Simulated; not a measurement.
Values are calculated unless marked as measured or tabulated.
Tl, configuration [Hg] 6p1 (the NIST ground configuration). Level of theory: scalar-relativistic Kohn-Sham, HCTH/407, spin-polarised, spherical densities, point nucleus; open shells are filled with parallel spins first (spin-orbit coupling, left out, can overturn this in heavy ions) (a radial shooting solver on a logarithmic mesh with Libxc functionals).

Normalised radial functions P(r) = r R(r), r in bohr:

r,6s up
0.0009955,0.0294
0.001596,0.0406
0.002559,0.0539
0.004135,0.0671
0.00663,0.0736
0.01063,0.0615
0.01704,0.0162
0.02732,-0.0611
0.0438,-0.1133
0.07021,-0.0324
0.1135,0.1440
0.1819,0.0543
0.2916,-0.2244
0.4676,0.0533
0.7496,0.3417
1.202,-0.2259
1.927,-0.7180
3.114,-0.5145
4.992,-0.1482
8.003,-0.0137
12.83,-0.0003

6s up: eigenvalue -9.833 eV, 5 radial nodes at r = 0.0190, 0.0766, 0.197, 0.445, 1.04 bohr, <r> = 2.47 bohr, 90 % of the charge inside 3.67 bohr.

Time and hardware: the calculation behind this took 0.62 s of wall time on one thread (processor not recorded).
